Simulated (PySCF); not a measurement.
[Ni(NCO)4]2-: Ni(II) (d8), charge -2. The structure is a PBE0-D3(BJ)/def2-SVP, IEF-PCM water geometry optimised for multiplicity 3; coordination tetrahedral, point group C2v, metal–donor distances 1.96 Å.

```
13

Ni    0.0000    0.0000    0.0000
N     1.2653    1.2653    0.8097
C     2.0706    2.0706    1.1510
O     2.8776    2.8776    1.5106
N    -1.1093    1.1093   -1.1708
C    -1.7833    1.7833   -1.8766
O    -2.4663    2.4663   -2.5882
N     1.1093   -1.1093   -1.1708
C     1.7833   -1.7833   -1.8766
O     2.4663   -2.4663   -2.5882
N    -1.2653   -1.2653    0.8097
C    -2.0706   -2.0706    1.1510
O    -2.8776   -2.8776    1.5106
```

Method (PySCF 2.14, density fitting): CASSCF(8,5) with orbitals averaged over all microstates of the shell, strongly contracted NEVPT2 on the averaged canonical orbitals; basis x2c-TZVPall on the metal, x2c-SVPall elsewhere; spin-free X2C; IEF-PCM water; spin-orbit coupling by state interaction with the mean-field operator over all roots.

**Question.** What is the ground state?

**Answer.** 3B2 (from 3T1) (S = 1, orbital degeneracy 1), orbital occupations from the lowest 2.0 2.0 2.0 1.0 1.1, by NEVPT2.

**Question.** Where do the spin-allowed transitions within the shell lie?

**Answer.** By NEVPT2, the lowest six: 3B1 (from 3T1) at 2655 cm⁻¹; 3A2 (from 3T1) at 3307 cm⁻¹; 3A1 (from 3T2) at 4312 cm⁻¹; 3B1 (from 3T2) at 6485 cm⁻¹ (1542 nm); 3B2 (from 3T2) at 7014 cm⁻¹ (1426 nm); 3A2 at 10034 cm⁻¹ (997 nm). The strongest, at 3307 cm⁻¹, has f = 4.9e-05.

**Question.** Which is the lowest state of another spin?

**Answer.** 1A1 at 14836 cm⁻¹ by NEVPT2; CASSCF alone puts it at 16972 cm⁻¹ above the same ground state.

**Question.** Give the fitted ligand-field and repulsion parameters.

**Answer.** At CASSCF level (the NEVPT2 levels don't fit a ligand-field model well): orbital energies 0, 790, 2714, 3739, 5710 cm⁻¹; 10Dq = 3659 cm⁻¹ (difference of the means of the two sets); B = 1245 cm⁻¹; C = 4640 cm⁻¹; B over its free-ion value at the same level 0.944; rms of the fit 69 cm⁻¹; ζ = 642 cm⁻¹ (free ion 660).

**Question.** What are the magnetic parameters?

**Answer.** The ground multiplet follows a spin Hamiltonian with S = 1, g = 2.414, 2.450, 2.704, D = -45.45 cm⁻¹, E/|D| = 0.23 (spin-orbit part alone); the lowest levels hold 95 % of the spin-free ground state. μeff is 3.73 μB at 300 K and 2.44 μB at 10 K; the spin-only value is 2.83 μB.

NEVPT2 lifts 3A2 (from 3T1) from 2543 to 3307 cm⁻¹; on the d shell alone such lifts tend to overshoot.

The job took 36 s on one thread of Intel Xeon Platinum 8488C (shared host), with 216 basis functions and a peak of 1.1 GiB, launched as `OMP_NUM_THREADS=1 python lf_run.py task.json out`.
